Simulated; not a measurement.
A set of 12 reactions (substitution), with CCSD(T)/CBS values in kJ/mol:

```json
{"reaction": "`O=[CH][GeH2][AlH2]` + `CC(C)(C)O` → `CC(C)(C)OC=O` + `[AlH2][GeH3]`", "ΔE": "-58.9"}
{"reaction": "`O=C([SiH3])O[SiH2]F` + `[AsH3]` → `O=C([SiH3])[AsH2]` + `O[SiH2]F`", "ΔE": "35.2"}
{"reaction": "`O[CH2][SnH3]` + CH₃NH₂ → `CN[CH2][SnH3]` + H₂O", "ΔE": "-43.0"}
{"reaction": "`C=CSC=O` + `[OH][SnH3]` → `O=C[O][SnH3]` + `C=CS`", "ΔE": "-48.9"}
{"reaction": "`C/C(F)=C(\\F)C(F)(F)F` + `C[CH2][Al]([OH])[SH]` → `C[CH2][Al]([SH])[O]C` + `F/C=C(\\F)C(F)(F)F`", "ΔE": "78.5"}
{"reaction": "`[CH3][GeH2][CH]=[Se]` + H₂Te → `[Se]=C[TeH]` + `[CH3][GeH3]`", "ΔE": "2.4"}
{"reaction": "`[BH2][GeH2][O]C` + `CPC` → `CP(C)C` + `[BH2][GeH2][OH]`", "ΔE": "-80.7"}
{"reaction": "`CSSCF` + `CNB(F)S` → `CN(C)B(F)S` + `FCSS`", "ΔE": "27.0"}
{"reaction": "`FCC(F)(CF)CF` + `[OH][AlH][OH]` → `[OH][AlH][O]CF` + `FCC(F)CF`", "ΔE": "24.9"}
{"reaction": "`O=CB(O)[SiH3]` + `N=C(N)O` → `N/C(O)=N\\C=O` + `OB[SiH3]`", "ΔE": "-50.1"}
{"reaction": "`F[SiH2]CS` + NH₃ → `NC[SiH2]F` + H₂S", "ΔE": "39.6"}
{"reaction": "`C[SiH2]C(Cl)Cl` + HBr → `ClC(Cl)Br` + `C[SiH3]`", "ΔE": "75.1"}
```

Program: an electronic-structure code. Geometries: PBE0-D4/def2-TZVP. ΔE: electronic, gas phase. CBS: MP2 limit from def2 TZ/QZ plus the TZ coupled-cluster correction, frozen cores. This one scheme is used for every species. Double bonds are as drawn, so ΔE can hold a change between cis and trans. Functionals use def2-TZVPP. B3LYP here is the variant with VWN-RPA as its local correlation; programs differ in this. Elements past krypton have def2 core potentials. For As, Br, Ge, Se, Sn, Te outer-core shells are correlated without core-valence functions, which leaves a few kJ/mol of doubt a bond. Scalar relativity is left out up to krypton. Each species was taken in one conformer, which may not be the lowest.

Question: Give the mean, mean absolute and largest difference (level minus CCSD(T)/CBS, kJ/mol) for: PBE-D4, B3LYP-D4, ωB97X-V, B2PLYP, PBE, B3LYP, MP2/def2-TZVPP, SCS-MP2/def2-TZVPP, CCSD/def2-TZVPP, HF/def2-QZVPP, SCS-MP2/def2-QZVPP, HF/CBS(def2), MP2/CBS(def2), CCSD/CBS(def2). (Best estimate.)

Answer: Computed: 
```tsv
level	mean	mean absolute	largest
PBE-D4	-2.9	7.0	-16.5
B3LYP-D4	-2.5	6.3	-13.7
ωB97X-V	-1.2	6.8	13.6
B2PLYP	-1.9	5.6	-10.8
PBE	-2.8	8.4	-17.9
B3LYP	-2.2	8.5	-17.8
MP2/def2-TZVPP	-1.5	2.8	-6.8
SCS-MP2/def2-TZVPP	-1.0	2.4	-5.2
CCSD/def2-TZVPP	0.1	4.4	9.7
HF/def2-QZVPP	-2.0	13.0	-23.0
SCS-MP2/def2-QZVPP	-0.8	1.4	-4.8
HF/CBS(def2)	-2.1	13.0	-23.0
MP2/CBS(def2)	-1.2	5.0	-8.5
CCSD/CBS(def2)	0.4	1.8	3.8
```

The largest T1 diagnostic in the set is 0.017, for `O=C[O][SnH3]` (customary mark 0.02).

CCSD(T)/CBS is a level of theory with its own doubt, and the functionals carry their triple-zeta basis error, so these figures describe this set and don't rank the functionals.

Wall times of runs on species here (2 to 17 atoms): PBE-D4/def2-TZVPP single point (48 runs), 0.2 to 16 s each on 2 to 8 threads, plus one NVIDIA H100 GPU for 6 of the runs; wB97X-V/def2-TZVPP single point (48 runs), 0.45 to 13 s each on 2 to 8 threads, plus one NVIDIA H100 GPU for 6 of the runs; MP2/def2-QZVPP single point (38 runs), 3.4 to 50 s each on 2 to 8 threads, plus one NVIDIA H100 GPU for 6 of the runs; PBE0-D4/def2-TZVP vibrational analysis (36 runs), 0.8 s to 3.2 min each on 2 to 8 threads, plus one NVIDIA H100 GPU for 3 of the runs. They ran on various AMD EPYC, Arm Neoverse and Intel Xeon processors (where recorded). Some hosts and some GPUs were shared, and the program was a development build.
